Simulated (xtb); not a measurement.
Here is a job for xtb.
```
$ xtb mol.xyz --gfn 2 --chrg -1 --etemp 1000 --json

# file mol.xyz
12

O      2.18772998     0.77056568     0.14399269
C      1.00035485     0.35234655     0.06584167
C     -0.04515596     1.09306027    -0.57422134
C     -1.33445772     0.62980775    -0.65437662
C     -1.69626729    -0.59746192    -0.11164545
C     -0.71393632    -1.35129632     0.51955478
C      0.58051804    -0.90449420     0.60945797
H      0.21270579     2.05532444    -1.00614464
H     -2.09237270     1.23364712    -1.15282369
H     -2.71799632    -0.95733692    -0.17889393
H     -0.98055295    -2.31599781     0.95056891
H      1.33004280    -1.51193511     1.10768575
```

**Question.** Estimate the HOMO-LUMO gap that GFN2-xTB (xtb) returns for this input.

**Answer.** 3.26 eV

**Question.** Predict the partial charges in atom order from GFN2-xTB.

**Answer.** O1 -0.62, C2 0.18, C3 -0.10, C4 -0.05, C5 -0.09, C6 -0.05, C7 -0.10, H8 -0.03, H9 -0.04, H10 -0.05, H11 -0.04, H12 -0.03

**Question.** What total energy (a free energy at this electronic temperature) does GFN2-xTB give?

**Answer.** -19.6458 Eh
